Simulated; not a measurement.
Results of a calculation; reference values are marked as such.
Effect of the nuclear size on neutral tennessine, [Rn] 5f14 6d10 7s2 7p5. Level of theory: Dirac Kohn-Sham, PBE, spin-unpolarised, spherical densities, finite nucleus; open shells fill j = l - 1/2 first; Fermi nuclear charge, rms radius 6.13 fm (a radial shooting solver on a logarithmic mesh with Libxc functionals). The rms radius is varied about that value; shifts are against it.

rms radius (fm)  total energy shift (eV)  density at nucleus (e/bohr^3)  1s1/2 shift (meV)  2s1/2 shift (meV)  6s1/2 shift (meV)  6p1/2 shift (meV)  7s1/2 shift (meV)  7p1/2 shift (meV)  7p3/2 shift (meV)
5.3199                             -1130                      6.439e+07            -390000             -88700               -503              -91.1              -82.3              -9.09               3.74
5.9328                              -273                      5.744e+07             -94400             -21400               -121              -22.1              -19.9              -2.20              0.907
6.1289                                 0                      5.551e+07              0.000              0.000              0.000              0.000              0.000              0.000              0.000
6.7234                               827                      5.037e+07             286000              64700                367               67.1               59.9               6.69              -2.75
6.8705                              1030                      4.924e+07             356000              80700                457               83.7               74.7               8.35              -3.43

Slopes of the eigenvalues against <r^2> in GHz/fm^2, as finite differences over the two radii next to the reference (eigenvalue slopes, not the field-shift constants of lines): 1s1/2 9180000, 2s1/2 2080000, 6s1/2 11800, 6p1/2 2150, 7s1/2 1930, 7p1/2 215, 7p3/2 -88.4.

Timing: 5 timed runs behind this took 0.25 s of wall time each, on one thread (processor not recorded).
